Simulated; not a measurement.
Values are calculated unless marked as measured or tabulated.
All-electron atom: Te in [Kr] 4d10 5s2 5p4.

Level of theory: Dirac Kohn-Sham, PBE, spin-unpolarised, spherical densities, finite nucleus; open shells fill j = l - 1/2 first; Fermi nuclear charge, rms radius 4.7423 fm (a radial shooting solver on a logarithmic mesh with Libxc functionals).

Energy parts (eV):
part                       energy
total                 -184945.266
kinetic                195578.901
electron-nucleus      -449276.588
Hartree                 73543.275
exchange-correlation    -4790.855

Orbitals (lengths in bohr, moments of r in powers of bohr):
orbital  occ.  eigenvalue (eV)   <1/r>      <r>
1s1/2       2        -31604.27   55.57  0.02781
2s1/2       2        -4844.825   12.94   0.1194
2p1/2       2        -4539.313   12.92   0.1008
2p3/2       4        -4264.829   11.96   0.1064
3s1/2       2        -964.0213   4.603   0.3218
3p1/2       2        -838.3879   4.512   0.3122
3p3/2       4        -787.2296   4.275   0.3236
3d3/2       4        -565.6133   4.126   0.2947
3d5/2       6        -554.9161   4.065   0.2983
4s1/2       2        -164.0341   1.835   0.7647
4p1/2       2        -120.8605   1.722   0.8016
4p3/2       4        -111.1505   1.645   0.8303
4d3/2       4         -42.3036   1.380   0.9651
4d5/2       6         -40.8373   1.361   0.9774
5s1/2       2         -14.9759  0.6236    2.089
5p1/2       2          -6.4086  0.4998    2.591
5p3/2       2          -5.6219  0.4736    2.723

The highest occupied level is 5p3/2 at -5.622 eV. Summed over all electrons, <r^2> = 61.91 bohr^2, which gives a Langevin (diamagnetic) susceptibility term of -49 x 10^-6 cm^3/mol. The electron density at the nucleus is 2.28e+05 e/bohr^3. For comparison, the ionisation energy in NIST's Atomic Spectra Database is 9.010 eV (measured). In exact Kohn-Sham theory the highest level is minus the ionisation energy, but local and semilocal functionals leave it too shallow, through self-interaction and a potential that decays too fast; potentials with the right tail come closer.

Beside tabulated values, note that spin-unpolarised runs miss the spin-polarisation part of the exchange energy of open shells.

Run time: the run behind this took 0.13 s (wall time) on one thread (processor not recorded).
